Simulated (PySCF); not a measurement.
Al₂Cl₄F₂, neutral, multiplicity 1. Atoms are numbered in the order given.

```xyz
8

Al     0.0000     0.0000     1.4050
Al     0.0000     0.0000    -1.4050
F      1.1723     0.0000     0.0000
Cl     0.0000     1.8446     2.3669
Cl     0.0000    -1.8446     2.3669
F     -1.1723     0.0000     0.0000
Cl     0.0000     1.8446    -2.3669
Cl     0.0000    -1.8446    -2.3669
```
Charge 0, spin multiplicity 1.

Coordinates come from a B3LYP-D3(BJ)/def2-SVP optimisation. The isomer is the one that the SMILES or the coordinates give; other isomers of the formula were not compared.

The numbers are results of HF/pcSseg-1 (PySCF), not measurements.

GIAO shieldings, no solvent; atoms alike by connectivity are averaged. δ = σ(ref) − σ: ¹⁹F against CFCl3 (σ = 238.5 ppm); ³⁵Cl against HCl (σ = 958.2 ppm), references at their B3LYP-D3(BJ)/def2-TZVP geometries, non-relativistic (without spin–orbit terms, shifts of atoms bonded to Cl or Br come out too high).

Q: Estimate the chemical shifts. (The exact figures need the calculation; the answer reports its results.)

A: 
| nucleus | atoms | count | δ (ppm) |
|---|---|---|---|
| ¹⁹F | F3, F6 | 2 | -125.8 |
| ³⁵Cl | Cl4, Cl5, Cl7, Cl8 | 4 | -74.6 |
